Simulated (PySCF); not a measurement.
Here is a job for PySCF.
```python
from pyscf import gto, scf, dft, solvent

mol = gto.M(
    atom='''
S    -0.000362   -0.002134    0.103903
H    -0.038472    1.008615   -0.811003
H     0.044257   -0.974478   -0.851437
''',
    basis='6-31+g*',
    charge=1,
    spin=1,
    verbose=4,
)

mf = dft.UKS(mol)
mf.xc = 'b3lyp'
mf = mf.PCM()
mf.with_solvent.method = 'IEF-PCM'
mf.with_solvent.eps = 2.3741
mf.kernel()
mf.analyze()
```

Question: What does this run give for the HOMO energy, nuclear repulsion energy?

Answer: 
- HOMO energy = -14.02 eV
- nuclear repulsion energy = 12.6825 Eh

The nuclear repulsion energy follows from the geometry alone. The HOMO energy is that of the alpha spin and belongs to the state on which the SCF converged, which isn't shown to be the lowest.
